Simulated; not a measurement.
`BO[SiH](C)C` + HBr → `C[SiH](C)Br` + `BO`  (ligand exchange at the Si–O bond)

Isolated molecules relaxed with PBE0-D4/def2-TZVP; ΔE leaves out vibrations. CBS: MP2 limit from def2 TZ/QZ plus the TZ coupled-cluster correction, frozen cores. This one scheme is used for every species. For Br outer-core shells are correlated without core-valence functions, which leaves a few kJ/mol of doubt a bond. Scalar relativity is left out up to krypton. One conformer a species, not always the lowest.

```tsv
species	CCSD(T)/CBS(def2) energy (Eh)
`BO[SiH](C)C`	-470.67432
HBr	-2573.91920
`C[SiH](C)Br`	-2942.79434
`BO`	-101.80414
```

(1) Work out ΔE.

Largest T1 diagnostic among the species: 0.014.

Answers

(1) ΔE = (-2942.79434) + (-101.80414) − (-470.67432) − (-2573.91920) = -0.00496 Eh = -0.13 eV.

In def2-TZVPP, CCSD(T) changes the Hartree–Fock value by −0.04 eV (the triples alone add −0.01 eV) and MP2 changes it by −0.10 eV.

Wall-clock times of runs on species here: CCSD(T)/def2-TZVPP single point (4 runs), 0.89 s to 4.8 min each. They ran on 2 to 4 threads of various AMD EPYC, Arm Neoverse and Intel Xeon processors (where recorded). Some shared hosts; development build.
